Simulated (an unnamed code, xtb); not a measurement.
CH6BFMgSi: where a starting geometry ends

The starting geometry of this gas-phase singlet was built from a drawn formula by distance geometry and a force field; its bonds are those of `C[B](F)[Mg][SiH3]`.

| atom | x (Å) | y (Å) | z (Å) |
| --- | --- | --- | --- |
| C | 1.4637 | 2.2224 | -0.1169 |
| B | 1.3886 | 1.0836 | -1.2715 |
| F | 1.1871 | 1.4756 | -2.6379 |
| Mg | 1.6425 | -1.0601 | -0.7313 |
| Si | 1.8313 | -3.5217 | -0.1116 |
| H | 2.2757 | 2.8769 | -0.2828 |
| H | 0.4944 | 2.7916 | -0.1268 |
| H | 1.5607 | 1.7078 | 0.8541 |
| H | 1.1446 | -3.7657 | 1.1609 |
| H | 1.2868 | -4.3463 | -1.1884 |
| H | 3.2851 | -3.8254 | 0.0105 |

Task: Predict what becomes of its bonds when it is optimised with r2SCAN-D4/def2-SVP.

Result: It keeps its bonds, and is `C[B](F)[Mg][SiH3]`.

The energy falls by 0.44 eV over 29 steps:

```csv
step,E − E(last) (eV)
1,0.436
4,0.012
7,0.010
10,0.009
13,0.009
17,0.007
20,0.003
23,0.001
26,0.000
29,0.000
```

Final geometry (Å):

| atom | x (Å) | y (Å) | z (Å) |
| --- | --- | --- | --- |
| C | 1.4225 | 2.3671 | -0.1667 |
| B | 1.5698 | 1.1804 | -1.1857 |
| F | 1.5836 | 1.5327 | -2.4869 |
| Mg | 1.6808 | -1.0976 | -0.7092 |
| Si | 1.8062 | -3.6368 | -0.1455 |
| H | 1.6944 | 3.3492 | -0.5908 |
| H | 0.3466 | 2.4108 | 0.0999 |
| H | 1.9553 | 2.2069 | 0.7840 |
| H | 1.0870 | -4.0062 | 1.1242 |
| H | 1.2049 | -4.5201 | -1.2052 |
| H | 3.2096 | -4.1478 | 0.0402 |

From the same start GFN2-xTB ends elsewhere, differing in F3–Mg4 (2.19 against 3.18 Å here).

No frequencies were run, so the end isn't proven a minimum. Run with the unnamed code, 90 s on 2 threads of Arm Neoverse V1, with other jobs on the host.
